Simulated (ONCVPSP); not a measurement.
PBEsol ONCV dataset for uranium (U), scalar-relativistic all-electron reference.

The input file (ONCVPSP 4.0.1):

```
# ATOM AND REFERENCE CONFIGURATION
# atsym  z   nc   nv     iexc    psfile
  U 92.00   13    6  -116133      upf
#
#   n    l    f
    1    0    2.00
    2    0    2.00
    2    1    6.00
    3    0    2.00
    3    1    6.00
    3    2   10.00
    4    0    2.00
    4    1    6.00
    4    2   10.00
    4    3   14.00
    5    0    2.00
    5    1    6.00
    5    2   10.00
    5    3    3.00
    6    0    2.00
    6    1    6.00
    6    2    1.00
    7    0    1.75
    7    1    0.25
#
# PSEUDOPOTENTIAL AND OPTIMIZATION
# lmax
    3
#
#   l,   rc,      ep,       ncon, nbas, qcut
    0    2.25    0.00    4    8    6.40
    1    3.20    0.00    4    7    5.00
    2    3.95    0.00    3    8    4.70
    3    1.70    0.00    3    8    9.40
#
# LOCAL POTENTIAL
# lloc, lpopt,  rc(5),   dvloc0
    4    2    1.50    1.00
#
# VANDERBILT-KLEINMAN-BYLANDER PROJECTORs
# l, nproj, debl
    0    2    2.90
    1    2    3.90
    2    2    3.70
    3    1    2.30
#
# MODEL CORE CHARGE
# icmod, fcfact, rcfact
    0    0.00    0.00
#
# LOG DERIVATIVE ANALYSIS
# epsh1, epsh2, depsh
   -3.00    5.00    0.02
#
# OUTPUT GRID
# rlmax, drl
    6.00    0.01
#
# TEST CONFIGURATIONS
# ncnf
    4
# nvcnf
#   n    l    f
    6
    5    3    3.00
    6    0    2.00
    6    1    6.00
    6    2    1.00
    7    0    2.00
    7    1    0.00
#
    6
    5    3    3.00
    6    0    2.00
    6    1    6.00
    6    2    1.00
    7    0    1.00
    7    1    0.00
#
    6
    5    3    3.00
    6    0    2.00
    6    1    6.00
    6    2    1.00
    7    0    0.00
    7    1    0.00
#
    6
    5    3    2.00
    6    0    2.00
    6    1    6.00
    6    2    2.00
    7    0    1.00
    7    1    0.00
#
```

Command:

```bash
oncvpsp.x < U.dat > U.out
```

The program printed (shortened: citation, most of the input echo, consistency checks and plot data are left out):

```
ONCVPSP  (Optimized Norm-Conservinng Vanderbilt PSeudopotential)
scalar-relativistic version 4.0.1

#   n    l    f        energy (Ha)
    1    0    2.00    -4.2656340E+03
    2    0    2.00    -7.9758370E+02
    2    1    6.00    -6.6223275E+02
    3    0    2.00    -2.0137837E+02
    3    1    6.00    -1.6382886E+02
    3    2   10.00    -1.3135957E+02
    4    0    2.00    -5.1313939E+01
    4    1    6.00    -3.9054794E+01
    4    2   10.00    -2.6754666E+01
    4    3   14.00    -1.3713545E+01
    5    0    2.00    -1.1415060E+01
    5    1    6.00    -7.6251869E+00
    5    2   10.00    -3.6490697E+00
    5    3    3.00    -1.3677831E-01
    6    0    2.00    -1.7743976E+00
    6    1    6.00    -8.6810055E-01
    6    2    1.00    -9.6697592E-02
    7    0    1.75    -1.6525804E-01
    7    1    0.25    -4.8174618E-02

Reference configufation results
  iterations    28
  all-electron total energy (Ha)   -2.79721985D+04

Begin loop to  construct optimized pseudo wave functions
and semi-local pseudopoentials for all angular momenta

Calculating optimized projector #   1

 for l=   0

    Fraction of norm inside rc  0.940665
    Optimizing pswf for qcut=   6.41 a_B^-1,  ecut=  20.51 Ha
    Residual kinetic energy error=  6.82D-08 Ha

    Energy error per electron        Cutoff
         Ha          eV             Ha
         0.01000     0.27211        9.90
         0.00100     0.02721       12.80
         0.00010     0.00272       15.20
         0.00001     0.00027       17.00

Calculating optimized projector #   2

 for l=   0

    Fraction of norm inside rc  0.066021
    Optimizing pswf for qcut=   6.41 a_B^-1,  ecut=  20.51 Ha
    Residual kinetic energy error=  7.55D-08 Ha

    Energy error per electron        Cutoff
         Ha          eV             Ha
         0.01000     0.27211        8.13
         0.00100     0.02721       11.70
         0.00010     0.00272       14.57
         0.00001     0.00027       16.78

Calculating optimized projector #   1

 for l=   1

    Fraction of norm inside rc  0.971937
    Optimizing pswf for qcut=   5.00 a_B^-1,  ecut=  12.49 Ha
    Residual kinetic energy error=  1.41D-08 Ha

    Energy error per electron        Cutoff
         Ha          eV             Ha
         0.01000     0.27211        3.81
         0.00100     0.02721        5.09
         0.00010     0.00272        6.27
         0.00001     0.00027        7.09

Calculating optimized projector #   2

 for l=   1

    Fraction of norm inside rc  0.062424
    Optimizing pswf for qcut=   5.00 a_B^-1,  ecut=  12.49 Ha
    Residual kinetic energy error=  1.68D-08 Ha

    Energy error per electron        Cutoff
         Ha          eV             Ha
         0.01000     0.27211        2.45
         0.00100     0.02721        3.76
         0.00010     0.00272        4.98
         0.00001     0.00027        7.31

   Wellstate for l =  2  n = 11
     eigenvalue =   3.6033
     asymptotic potential =   4.1033
     half-point radius =  6.5762

Calculating optimized projector #   1

 for l=   2

    Fraction of norm inside rc  0.751633
    Optimizing pswf for qcut=   4.69 a_B^-1,  ecut=  11.02 Ha
    Residual kinetic energy error=  6.84D-11 Ha

    Energy error per electron        Cutoff
         Ha          eV             Ha
         0.01000     0.27211        3.38
         0.00100     0.02721        4.83
         0.00010     0.00272        6.10
         0.00001     0.00027        7.10

Calculating optimized projector #   2

 for l=   2

    Fraction of norm inside rc  0.200033
    Optimizing pswf for qcut=   4.69 a_B^-1,  ecut=  11.02 Ha
    Residual kinetic energy error=  3.93D-06 Ha

    Energy error per electron        Cutoff
         Ha          eV             Ha
         0.01000     0.27211        5.96
         0.00100     0.02721        8.55
         0.00010     0.00272        9.89
         0.00001     0.00027       11.44

Calculating optimized projector #   1

 for l=   3

    Fraction of norm inside rc  0.704367
    Optimizing pswf for qcut=   9.39 a_B^-1,  ecut=  44.11 Ha
    Residual kinetic energy error=  4.59D-06 Ha

    Energy error per electron        Cutoff
         Ha          eV             Ha
         0.01000     0.27211       29.60
         0.00100     0.02721       35.06
         0.00010     0.00272       39.07
         0.00001     0.00027       43.16

Construct Vanderbilt / Kleinmman-Bylander projectors

B matrix Hermiticity error, ll=   0
   1   2    1.5844E-04

  Orthonormal projector coefficients  6.6525E+00  7.3021E-01

B matrix Hermiticity error, ll=   1
   1   2    4.0605E-05

  Orthonormal projector coefficients  2.7738E+00  6.0150E-01

B matrix Hermiticity error, ll=   2
   1   2    1.6779E-04

  Orthonormal projector coefficients  2.7200E+00  5.5910E-01

Pseudoatom total energy  -51.632042

Diagnostic tests using Vanderbilt-Kleinman-Bylander pseudopotentials
  1 or more projectors used as specified by nproj input data

   l    rcore       rmatch      e in        delta e   norm test  slope test

   0   2.2626349   2.3313334  -1.7743976   0.0000010   1.0001482   1.0001438
   0   2.2626349   2.3313334  -0.1652580   0.0000020   1.0000314   1.0000257

   1   3.2010861   3.2982780  -0.8681005   0.0000002   1.0000960   1.0000929
   1   3.2010861   3.2982780  -0.0481746   0.0000004   1.0000134   1.0000112

   2   3.9703122   4.0908595  -0.0966976  -0.0000003   1.0000071   1.0000072
   2   3.9703122   4.0908595   3.6033024   0.0000297   1.0001776   1.0001776

   3   1.7080846   1.7599458  -0.1367783  -0.0000355   0.9999929   0.9999021

 Testing for bound ghosts
   n   l    E NL Schr. Eq   E Basis Diag.   E Cutoff

   1   0       -1.774397       -1.774395     51.68
   2   0       -0.165256       -0.142433     51.68

   2   1       -0.868100       -0.868064     21.97
   3   1       -0.048174       -0.034266     21.97

   3   2       -0.096698       -0.096578     21.87

   4   3       -0.136814       -0.134159    101.51

 Testing for highly-localized positive-energy ghosts
       l    <radius>/rc     E Basis Diag.   E Cutoff

       0        0.610242        5.925126     51.68  WARNING - GHOST(+)

Test configuration 0

   n   l     f        eae           eps        diff
   1   0  2.0000-4265.63397836
   2   0  2.0000 -797.58370088
   2   1  6.0000 -662.23274778
   3   0  2.0000 -201.37837104
   3   1  6.0000 -163.82886113
   3   2 10.0000 -131.35957426
   4   0  2.0000  -51.31393852
   4   1  6.0000  -39.05479395
   4   2 10.0000  -26.75466552
   4   3 14.0000  -13.71354541
   5   0  2.0000  -11.41505981
   5   1  6.0000   -7.62518691
   5   2 10.0000   -3.64906975
   5   3  3.0000   -0.13677831   -0.13681382   -3.55D-05
   6   0  2.0000   -1.77439764   -1.77439661    1.03D-06
   6   1  6.0000   -0.86810055   -0.86810033    2.22D-07
   6   2  1.0000   -0.09669759   -0.09669793   -3.40D-07
   7   0  1.7500   -0.16525804   -0.16525607    1.97D-06
   7   1  0.2500   -0.04817462   -0.04817419    4.24D-07

    Total energies and differences
      AE_ref= -2.79721985D+04  AE_tst= -2.79721985D+04  dif=  0.00D+00
      PS_ref= -5.16320424D+01  PS_tst= -5.16320424D+01  dif=  1.98D-12
      PSP excitation error= -1.98D-12

Test configuration 1

   n   l     f        eae           eps        diff
   1   0  2.0000-4265.62058455
   2   0  2.0000 -797.57042949
   2   1  6.0000 -662.21947878
   3   0  2.0000 -201.36514477
   3   1  6.0000 -163.81563523
   3   2 10.0000 -131.34634962
   4   0  2.0000  -51.30068439
   4   1  6.0000  -39.04153869
   4   2 10.0000  -26.74141225
   4   3 14.0000  -13.70029885
   5   0  2.0000  -11.40180278
   5   1  6.0000   -7.61192211
   5   2 10.0000   -3.63578597
   5   3  3.0000   -0.12358860   -0.12364734   -5.87D-05
   6   0  2.0000   -1.76086273   -1.76088639   -2.37D-05
   6   1  6.0000   -0.85468467   -0.85474325   -5.86D-05
   6   2  1.0000   -0.08628053   -0.08628081   -2.84D-07
   7   0  2.0000   -0.15679805   -0.15679365    4.40D-06

    Total energies and differences
      AE_ref= -2.79721985D+04  AE_tst= -2.79722276D+04  dif= -2.90D-02
      PS_ref= -5.16320424D+01  PS_tst= -5.16610979D+01  dif= -2.91D-02
      PSP excitation error=  1.37D-05

Test configuration 2

   n   l     f        eae           eps        diff
   1   0  2.0000-4265.84484760
   2   0  2.0000 -797.79372118
   2   1  6.0000 -662.44279156
   3   0  2.0000 -201.58805245
   3   1  6.0000 -164.03854438
   3   2 10.0000 -131.56924097
   4   0  2.0000  -51.52368708
   4   1  6.0000  -39.26454471
   4   2 10.0000  -26.96440033
   4   3 14.0000  -13.92324456
   5   0  2.0000  -11.62472099
   5   1  6.0000   -7.83488017
   5   2 10.0000   -3.85881061
   5   3  3.0000   -0.34602855   -0.34622300   -1.94D-04
   6   0  2.0000   -1.98484452   -1.98493831   -9.38D-05
   6   1  6.0000   -1.07845696   -1.07835909    9.79D-05
   6   2  1.0000   -0.29054980   -0.29048966    6.01D-05
   7   0  1.0000   -0.34268850   -0.34269228   -3.78D-06

    Total energies and differences
      AE_ref= -2.79721985D+04  AE_tst= -2.79719797D+04  dif=  2.19D-01
      PS_ref= -5.16320424D+01  PS_tst= -5.14130537D+01  dif=  2.19D-01
      PSP excitation error= -1.27D-04

Test configuration 3

   n   l     f        eae           eps        diff
   1   0  2.0000-4266.10411600
   2   0  2.0000 -798.05164895
   2   1  6.0000 -662.70074455
   3   0  2.0000 -201.84534402
   3   1  6.0000 -164.29583469
   3   2 10.0000 -131.82652323
   4   0  2.0000  -51.78105241
   4   1  6.0000  -39.52190531
   4   2 10.0000  -27.22173119
   4   3 14.0000  -14.18050880
   5   0  2.0000  -11.88179683
   5   1  6.0000   -8.09196070
   5   2 10.0000   -4.11590916
   5   3  3.0000   -0.60116752   -0.60142519   -2.58D-04
   6   0  2.0000   -2.24256016   -2.24266861   -1.08D-04
   6   1  6.0000   -1.33422409   -1.33389629    3.28D-04
   6   2  1.0000   -0.52032142   -0.52015875    1.63D-04

    Total energies and differences
      AE_ref= -2.79721985D+04  AE_tst= -2.79715374D+04  dif=  6.61D-01
      PS_ref= -5.16320424D+01  PS_tst= -5.09706230D+01  dif=  6.61D-01
      PSP excitation error= -3.47D-04

Test configuration 4

   n   l     f        eae           eps        diff
   1   0  2.0000-4266.00696177
   2   0  2.0000 -797.96450950
   2   1  6.0000 -662.61283745
   3   0  2.0000 -201.77156910
   3   1  6.0000 -164.22201554
   3   2 10.0000 -131.75195054
   4   0  2.0000  -51.70488932
   4   1  6.0000  -39.44525377
   4   2 10.0000  -27.14501884
   4   3 14.0000  -14.10522248
   5   0  2.0000  -11.80202430
   5   1  6.0000   -8.00796846
   5   2 10.0000   -4.02201946
   5   3  2.0000   -0.46259255   -0.45835118    4.24D-03
   6   0  2.0000   -2.09213544   -2.09199566    1.40D-04
   6   1  6.0000   -1.15945534   -1.16364624   -4.19D-03
   6   2  2.0000   -0.32776009   -0.32651957    1.24D-03
   7   0  1.0000   -0.36319115   -0.36339737   -2.06D-04

    Total energies and differences
      AE_ref= -2.79721985D+04  AE_tst= -2.79718835D+04  dif=  3.15D-01
      PS_ref= -5.16320424D+01  PS_tst= -5.13199760D+01  dif=  3.12D-01
      PSP excitation error=  2.92D-03
```

The run took about 10 s on one core of a shared server CPU.
